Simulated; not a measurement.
C$_{9}$H$_{11}$, charge +1, singlet, at a GFN2-xTB geometry (a state made from the parent by changing its charge); R2SCAN/STO-3G.

Input for the program:
Input:
```yaml
crystal:
  periodic: [false, false, false]
  atoms:
    - {symbol: C, position_ang: [-0.79934073, 2.70015023, -0.40966888]}
    - {symbol: C, position_ang: [-0.41640179, 1.40659339, -0.21340944]}
    - {symbol: C, position_ang: [-1.39458688, 0.38299316, 0.02756603]}
    - {symbol: C, position_ang: [-1.01167587, -0.92325683, 0.22600443]}
    - {symbol: C, position_ang: [-1.99528289, -2.01170796, 0.47846546]}
    - {symbol: C, position_ang: [0.36250764, -1.22454049, 0.18578823]}
    - {symbol: C, position_ang: [1.36247301, -0.26172591, -0.04621793]}
    - {symbol: C, position_ang: [2.79150871, -0.67792023, -0.07039299]}
    - {symbol: C, position_ang: [0.97256782, 1.04257523, -0.24385437]}
    - {symbol: H, position_ang: [-1.83930093, 2.99061929, -0.38994724]}
    - {symbol: H, position_ang: [-0.07674694, 3.48173590, -0.59204349]}
    - {symbol: H, position_ang: [-2.43787190, 0.66048195, 0.04973633]}
    - {symbol: H, position_ang: [-1.90960154, -2.78164773, -0.28684968]}
    - {symbol: H, position_ang: [-3.01330568, -1.63493882, 0.48191826]}
    - {symbol: H, position_ang: [-1.79426237, -2.48581031, 1.43798280]}
    - {symbol: H, position_ang: [0.66664538, -2.25190914, 0.34166140]}
    - {symbol: H, position_ang: [2.95255257, -1.42686105, -0.84434928]}
    - {symbol: H, position_ang: [3.44830619, 0.16551947, -0.25897682]}
    - {symbol: H, position_ang: [3.06789174, -1.13102363, 0.88048321]}
    - {symbol: H, position_ang: [1.70507933, 1.81487052, -0.42529872]}
basis:
  gaussian:
    orbitals: STO-3G
hamiltonian:
  xc: r2scan
total_charge: 1
scf: {lower_state_search: full}
```

It wrote (shortened):

```
Functional definition: r2SCAN
792 factors; integrals over basis functions are off by at most 4.0e-5 eV
mean field evaluation 1: about -9385.2778 eV, gradient 1.5e1 eV
mean field evaluation 2: about -9385.0212 eV, gradient 1.5e1 eV
mean field evaluation 4: about -9385.7600 eV, gradient 8.5e0 eV
mean field evaluation 8: about -9385.9939 eV, gradient 2.3e-1 eV
mean field evaluation 16: about -9385.9940 eV, gradient 1.4e-5 eV
mean field -9385.99404896 eV, -344.9289192439 hartree, gradient 9.4e-6 eV, S^2 0.000000; 0 other end points of the search recorded, 0 dependent functions left out
reference -9385.99405730 eV, -344.9289195505 hartree; 32, 32 occupied and 24, 24 virtual orbitals, 792 factors
Total energy: -9385.99405730 eV, -344.9289195505 hartree
```
